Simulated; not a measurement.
Yb2+, 68 electrons, occupied as [Xe] 4f13 6s1 (not the ground configuration). All-electron calculation, Dirac Kohn-Sham, Wu-Cohen GGA, spin-unpolarised, spherical densities, finite nucleus; open shells fill j = l - 1/2 first; Fermi nuclear charge, rms radius 5.3108 fm. Program: a radial shooting solver on a logarithmic mesh with Libxc functionals.

Normalised radial functions P(r) = r R(r) (large component), r in bohr:

r           5s1/2   4f5/2
0.001768   0.0824  0.0000
0.002789   0.1121  0.0000
0.0044     0.1446  0.0000
0.006887   0.1693  0.0000
0.01087    0.1655  0.0001
0.01714    0.0989  0.0004
0.02683   -0.0501  0.0021
0.04234   -0.2307  0.0098
0.0668    -0.2350  0.0407
0.1046     0.1039  0.1406
0.165      0.3921  0.3947
0.2603    -0.1060  0.8168
0.4073    -0.5705  1.1552
0.6427     0.2797  1.0879
1.014      1.0775  0.7027
1.587      0.6949  0.3272
2.504      0.1470  0.1002
3.951      0.0079  0.0166
6.184      0.0001  0.0010
9.756      0.0000  0.0000

5s1/2: eigenvalue -76.462 eV, 4 radial nodes at r = 0.0236, 0.0940, 0.245, 0.578 bohr, <r> = 1.19 bohr, 90 % of the charge inside 1.72 bohr. 4f5/2: eigenvalue -27.545 eV, 0 radial nodes, <r> = 0.728 bohr, 90 % of the charge inside 1.25 bohr.

Time and hardware: the calculation behind this took 0.12 s of wall time on one thread (processor not recorded).
